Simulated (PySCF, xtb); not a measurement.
C3H6GeO, SMILES C#CC[O][GeH3].

GFN2-xTB run with xtb at its own geometry gives an orbital gap of 6.34 eV and a dipole moment of 1.33 D.

Geometry: TPSSh-D3(BJ)/def2-SVP. This is a generated structure with no PubChem entry under its InChIKey; it may be hypothetical. One conformer was computed; it need not be the lowest.

**Question.** What does PBE0/def2-TZVP (PySCF) give? (Estimate from the structure and the level; the computed values follow.)

**Answer.** gap 7.37 eV (levels -7.59 and -0.22 eV), dipole 1.52 D.
